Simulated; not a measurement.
Values are calculated unless marked as measured or tabulated.
Species: the einsteinium ion Es2+. Configuration: [Rn] 5f11.

Level of theory: scalar-relativistic Kohn-Sham, r2SCAN, spin-unpolarised, spherical densities, finite nucleus; meta-GGA in the generalised Kohn-Sham scheme; Fermi nuclear charge, rms radius 5.85 fm (estimated from 0.836 A^(1/3) + 0.57 fm) (a radial shooting solver on a logarithmic mesh with Libxc functionals).

Energy parts (eV):
| part | energy |
|---|---|
| total | -919686.45 |
| kinetic | 1117704.67 |
| electron-nucleus | -2360150.77 |
| Hartree | 337451.72 |
| exchange-correlation | -14692.07 |

Orbitals (lengths in bohr, moments of r in powers of bohr; <r^-3> diverges for s and p1/2; r(max) is where P^2 peaks):
orbital  occ.  eigenvalue (eV)   <1/r>  <r^-3>    r(max)
1s          2        -139150.6   140.8       -  0.007063
2s          2        -26829.11   33.28       -   0.04295
2p          6        -21666.08   26.56   65370   0.03756
3s          2        -6956.209   12.18       -    0.1222
3p          6        -5542.877   10.32   16360    0.1268
3d         10        -4449.106   9.472    1685    0.1042
4s          2        -1864.512   5.331       -    0.2712
4p          6        -1402.985   4.600    4474    0.2933
4d         10        -984.1561   4.147   426.6    0.2959
4f         14        -558.5545   3.804   97.88    0.2541
5s          2        -437.9178   2.447       -    0.5545
5p          6        -291.3231   2.088    1128    0.6193
5d         10        -148.4624   1.754   90.64    0.6904
5f         11         -18.9016   1.181   10.59    0.8455
6s          2         -73.7492   1.034       -     1.168
6p          6         -39.8024  0.7979   168.4     1.420

The highest occupied level is 5f at -18.902 eV. Summed over all electrons, <r^2> = 53.09 bohr^2, which gives a Langevin (diamagnetic) susceptibility term of -42 x 10^-6 cm^3/mol. The electron density at the nucleus is 1.255e+07 e/bohr^3 (large components only). The density falls to 0.001 e/bohr^3 at r = 3.51 bohr. For comparison, the ionisation energy in NIST's Atomic Spectra Database is 22.7 eV (semi-empirical). In exact Kohn-Sham theory the highest level is minus the ionisation energy, but local and semilocal functionals leave it too shallow, through self-interaction and a potential that decays too fast; potentials with the right tail come closer.

Beside tabulated values, note that spin-unpolarised runs miss the spin-polarisation part of the exchange energy of open shells, and scalar-relativistic runs lack spin-orbit coupling.

Cost: the run behind this took 0.16 s (wall time) on one thread (processor not recorded).
